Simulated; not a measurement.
Input (B2GP-PLYP/def2-TZVPD):

Input:
```yaml
crystal:
  periodic: [false, false, false]
  atoms:
    - {symbol: F, position_ang: [-0.09768840, 1.54178301, -0.47024977]}
    - {symbol: C, position_ang: [-0.05232106, 0.63237285, 0.54410165]}
    - {symbol: Cl, position_ang: [1.58947801, -0.41334469, 0.05430423]}
    - {symbol: Cl, position_ang: [-1.51929437, -0.62608379, 0.00261565]}
basis:
  gaussian:
    orbitals: def2-TZVPD
hamiltonian:
  xc: {name: B2GP-PLYP}
total_charge: -1
magnetization: {spin_polarized: false}
correlation: {electrons: outside_noble_gas}
```

Output:

```
Functional definition: B2GP-PLYP
integrals: 0.22 GiB planned
1035 factors; integrals over basis functions are off by at most 9.0e-4 eV
mean field: 0.72 GiB planned
mean field evaluation 1: about -28777.5425 eV, gradient 2.9e1 eV
mean field evaluation 2: about -28777.6437 eV, gradient 2.9e1 eV
mean field evaluation 4: about -28779.8240 eV, gradient 2.7e0 eV
mean field evaluation 8: about -28779.8643 eV, gradient 5.2e-1 eV
mean field evaluation 16: about -28779.8665 eV, gradient 3.2e-4 eV
mean field -28779.86651347 eV, -1057.6405866758 hartree, gradient 8.5e-6 eV, S^2 0.000000; 0 other end points of the search recorded, 0 dependent functions left out
12 core orbitals not correlated
reference -28779.86662749 eV, -1057.6405908661 hartree; 13, 13 occupied and 144, 144 virtual orbitals, 1035 factors
second order -25.24646919 eV of doubles, -0.00000000 eV of singles
Total energy: -28788.95535640 eV, -1057.9745954930 hartree
```

It need not be the lowest isomer of its formula. Whether it binds its extra electron was not tested at this geometry.
